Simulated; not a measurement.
Species: O4+. Configuration: [He] 2s2.

Calculated with a radial shooting solver on a logarithmic mesh with Libxc functionals: Dirac Kohn-Sham, BLYP, spin-unpolarised, spherical densities, finite nucleus; Fermi nuclear charge, rms radius 2.6991 fm.

Energy parts (Ry):
total: -136.85732
kinetic: 136.88368
electron-nucleus: -295.34150
Hartree: 33.74337
exchange-correlation: -12.14287

Orbitals (lengths in bohr, moments of r in powers of bohr):
orbital  occ.  eigenvalue (Ry)     <r>
1s1/2       2        -45.66741  0.1986
2s1/2       2         -7.54763  0.9312

The highest occupied level is 2s1/2 at -102.69 eV. The density falls to 0.001 e/bohr^3 at r = 2.14 bohr.

Timing: the calculation behind this took 0.03 s (wall time) on one thread (processor not recorded).
